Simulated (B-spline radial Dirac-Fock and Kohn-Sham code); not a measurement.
## Widths and yields of inner-shell holes in Rn²⁺

System: the Rn²⁺ ion in the configuration [Xe] 4f14 5d10 6s2 6p4.

Input file task.json (cfg lists n, l and occupation; rrms is the nuclear radius in fm):

```json
{"items": [{
  "Z": 86,
  "q": 2,
  "cfg": [[1, 0, 2], [2, 0, 2], [2, 1, 6], [3, 0, 2], [3, 1, 6], [3, 2, 10], [4, 0, 2], [4, 1, 6], [4, 2, 10], [4, 3, 14], [5, 0, 2], [5, 1, 6], [5, 2, 10], [6, 0, 2], [6, 1, 4]],
  "A": 222,
  "rrms": 5.6915,
  "do": ["binding", "quiet", "decay"],
  "holes": ["K", "L1", "L2", "L3", "M1", "M2", "M3", "M4", "M5", "N1", "N2", "N3", "N4", "N5", "N6", "N7"]
}]}
```

Run with: `python xray_run.py task.json out`

These are calculated numbers from a radial finite-basis atomic code; the model is independent-particle radiative and Coulomb Auger rates from relativistic LDA hole-state orbitals, with Dirac-Fock energies.

Partial widths are in eV. Coster-Kronig decay leaves a hole in the same principal shell; its rates are the weakest part of the model, often 1.5 to 2.5 times too large and more for N holes. Holes without an open Auger channel, or with an unreliable SCF state, are not listed.

```tsv
hole	radiative	Auger	Coster-Kronig	total	fluorescence yield	lifetime (fs)
K (1s)	69.1	1.85	0	71.0	0.974	0.00928
L1 (2s)	1.74	2.14	11.2	15.1	0.115	0.0437
L2 (2p1/2)	3.01	3.03	0.807	6.85	0.439	0.0961
L3 (2p3/2)	2.59	4.24	0	6.84	0.380	0.0963
M1 (3s)	0.0747	1.45	17.6	19.2	0.00390	0.0343
M2 (3p1/2)	0.0829	1.55	12.2	13.8	0.00599	0.0476
M3 (3p3/2)	0.0905	2.06	9.22	11.4	0.00795	0.0579
M4 (3d3/2)	0.114	2.80	0.182	3.09	0.0367	0.213
M5 (3d5/2)	0.106	2.97	0	3.07	0.0345	0.214
N1 (4s)	0.00355	0.314	13.3	13.7	0.000260	0.0482
N2 (4p1/2)	0.00491	0.333	12.9	13.2	0.000372	0.0498
N3 (4p3/2)	0.00339	0.370	8.08	8.45	0.000401	0.0779
N4 (4d3/2)	0.00277	0.485	6.12	6.61	0.000420	0.0996
N5 (4d5/2)	0.00225	0.553	5.65	6.21	0.000362	0.106
N6 (4f5/2)	4.94e-05	0.125	0	0.125	0.000396	5.27
N7 (4f7/2)	4.53e-05	0.114	0	0.114	0.000396	5.76
```
